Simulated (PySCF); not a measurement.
Ranking problems on computed properties.

All species are isolated and taken at one optimised geometry, non-relativistic unless stated; the electronic structure was computed with PySCF and density fitting.

Dipoles, sizes and rotational constants follow the conformer. The torsions of the flexible species, by atom-mapped SMILES:
- `[CH3:1][CH+:2][C:3]([CH2:4][F:5])[Si:6]([F:7])([F:8])[F:9]`: C1–C2–C3–C4 24°, C2–C3–C4–F5 10°, C2–C3–Si6–F7 -107°
- `[N:1]#[C:2][CH2:3][C:4]1[CH:5]=[N:6]1`: C2–C3–C4–C5 0°
- `[N:1]#[C:2][CH:3][C@H:4]1[CH:5]=[N:6]1`: C2–C3–C4–C5 153°
- `[CH2+:1][CH:2]/[N:3]=[CH:4]/[C:5](=[CH:6]\[Cl:7])[O:8][CH3:9]`: C1–C2–N3–C4 62°, N3–C4–C5–C6 10°, C4–C5–O8–C9 19°

(1) Rank by isotropic g value, highest first (unrestricted B3LYP/pcH-1, mean-field spin–orbit at GFN2-xTB geometries).
A. `[CH](F)C` [radical]
B. `C1C(=CO[SiH]O1)Cl` [radical]
C. `C[CH+][C](CF)[Si](F)(F)F` [radical]
D. `N#CC[C]1C=N1` [radical]

(2) By how much do the two ends of that ranking differ?

(3) Rank by smallest rotational constant, lowest first (GFN2-xTB).
A. `N#C[CH][C@H]1C=N1` [radical]
B. `N(/[H])=C(\C#N)[C]=C` [radical]
C. `ClC1=CO[SiH]OC1` [radical]
D. `C[CH]F` [radical]
E. `[CH2+][CH]/N=C/C(=C\Cl)OC` [radical]
F. `N#CC[C]1C=N1` [radical]
G. `C[CH+][C](CF)[Si](F)(F)F` [radical]

(4) By how much do the two ends of that ranking differ?

Answers

(1) A (2.00377), D (2.00330), C (2.00319), B (2.00191).

(2) By 0.00186, between `C[CH]F` [doublet state] and `ClC1=CO[SiH]OC1` [doublet state].

(3) E (0.662 GHz), G (0.727 GHz), C (0.968 GHz), A (1.827 GHz), F (1.925 GHz), B (1.979 GHz), D (8.315 GHz).

(4) By 7.653 GHz, between `C[CH]F` [doublet state] and `[CH2+][CH]/N=C/C(=C\Cl)OC` [charge +1 and doublet state].

Time and hardware: 7 timed runs behind this (inputs of 7 to 17 atoms) took 12 s to 2.5 min of wall time each (median 27 s), on one thread of various Arm Neoverse and Intel Xeon processors. The hosts were shared with other jobs.
